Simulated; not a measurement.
All-electron atom: W I in [Xe] 4f14 5d4 6s1 5f1 (not the ground configuration). Calculated with a radial shooting solver on a logarithmic mesh with Libxc functionals: Dirac Kohn-Sham, exchange-only LDA, spin-unpolarised, spherical densities, finite nucleus; open shells are shared between the two j in proportion to 2j + 1; Fermi nuclear charge, rms radius 5.3658 fm.

Radial electron density D(r) = 4 pi r^2 rho(r):

```
   r/bohr * D(r) (the largest magnitude, 135, reaches the edge; | marks zero)
 0.005011 |                          *
 0.006023 |                              *
 0.007182 |                                   *
 0.008633 |                                      *
  0.01038 |                                         *
  0.01247 |                                          *
  0.01487 |                                         *
  0.01788 |                                       *
  0.02149 |                                     *
  0.02583 |                                     *
   0.0308 |                                       *
  0.03702 |                                            *
   0.0445 |                                                  *
  0.05349 |                                                      *
  0.06379 |                                                     *
  0.07667 |                                                *
  0.09216 |                                           *
   0.1099 |                                          *
   0.1321 |                                               *
   0.1588 |                                                  *
   0.1909 |                                            *
   0.2276 |                                  *
   0.2736 |                          *
   0.3288 |                          *
   0.3953 |                              *
   0.4713 |                            *
   0.5665 |                     *
    0.681 |              *
    0.812 |         *
   0.9761 |      *
    1.173 |     *
     1.41 |   *
    1.682 | *
    2.021 |*
     2.43 |*
    2.921 *
    3.483 *
    4.186 *
    5.032 *
    6.048 *
    7.212 *
    8.669 *
    10.42 *
    12.43 *
    14.94 *
    17.95 *
    21.58 *
    25.73 *
    30.93 *
    37.18 *
    44.69 *
```

D(r) has 5 maxima, at r = 0.0126, 0.0566, 0.158, 0.418, 18.0 bohr, and minima at 0.0244, 0.101, 0.296, 7.57 bohr, inside which lie 2.02, 11.08, 29.96, 73.01 electrons.

Timing: the calculation behind this needed 0.28 s of wall time on one thread (processor not recorded).
